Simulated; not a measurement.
A nudged elastic band was laid between two geometries of C₃H₇AlO (12 atoms, charge 0, multiplicity 1).

These are results of RKS CAM-B3LYP-D4/6-31G, not measurements.

| Quantity | Value |
| --- | --- |
| movable images | 5 |
| climbing image | yes |
| spring | 5.0 eV/Å² |
| optimiser | quadratic models (default) |
| start path | through a guess of the saddle point |
| force threshold | 0.5 eV/Å |
| iteration limit | 60 |
| end points | relaxed |

Initial state:

```xyz
12
Properties=species:S:1:pos:R:3
C -1.598 -1.158 0.300
O -0.621 -0.613 -0.599
C 0.573 -0.154 0.050
C 1.451 0.707 -0.904
Al 0.762 1.728 0.596
H -2.448 -1.465 -0.309
H -1.203 -2.030 0.839
H -1.916 -0.408 1.037
H 1.109 -0.971 0.542
H 2.478 0.367 -1.035
H 0.973 0.868 -1.872
H 0.518 3.074 1.389
```

Final state:

```xyz
12
Properties=species:S:1:pos:R:3
C -1.499 -0.949 0.073
O -0.150 -1.415 0.146
C 0.846 -0.406 0.277
C 1.074 0.642 -0.861
Al 0.787 1.469 0.882
H -2.142 -1.827 0.120
H -1.722 -0.287 0.928
H -1.705 -0.408 -0.859
H 1.772 -0.927 0.526
H 1.978 0.524 -1.457
H 0.209 0.767 -1.522
H 0.628 2.763 1.780
```

Q: Which bonds break or form, and what moves?

A: No bond is made or broken. The dihedral C1–O2–C3–Al5 goes from -93 to 20°.

Q: Give the energies along the band, and the barrier.

A: The run converged. The highest image is number 3 of 0 to 6, 0.141 eV above the first end and 0.065 eV above the last; the last end lies 0.076 eV above the first. The threshold of 0.5 eV/Å is loose, so the images may lie well off the minimum-energy path. The order of the stationary point at the top wasn't checked. Limits of this set-up: no polarisation functions.

```csv
image,path coordinate (Å),energy (eV),dihedral C1–O2–C3–Al5 (°)
0,0.00,0.000,-93
1,0.68,0.024,-75
2,1.36,0.082,-56
3,2.05,0.141,-34
4,2.73,0.117,-18
5,3.42,0.093,3
6,4.10,0.076,20
```

Q: What is the geometry of the highest image?

A: 
```xyz
12
Properties=species:S:1:pos:R:3:forces:R:3
C -1.562 -0.884 0.248 0.04 0.00 0.08
O -0.335 -1.147 -0.444 0.06 0.02 -0.01
C 0.819 -0.434 0.046 -0.20 0.15 -0.17
C 1.327 0.703 -0.923 0.04 -0.13 0.11
Al 0.697 1.384 0.777 0.01 -0.01 0.01
H -2.340 -1.450 -0.258 -0.06 -0.07 -0.03
H -1.507 -1.185 1.302 -0.01 0.00 -0.05
H -1.833 0.187 0.208 0.00 -0.02 0.00
H 1.596 -1.148 0.310 0.06 -0.01 0.07
H 2.369 0.608 -1.225 0.01 0.03 -0.02
H 0.688 0.841 -1.797 -0.02 0.00 0.01
H 0.159 2.469 1.791 0.07 0.04 0.00
```

The band took 4 iterations and about 120 core-seconds.

The run took 120 s on 1 thread of Arm Neoverse V1, with other jobs on the host, peak memory 0.17 GiB.
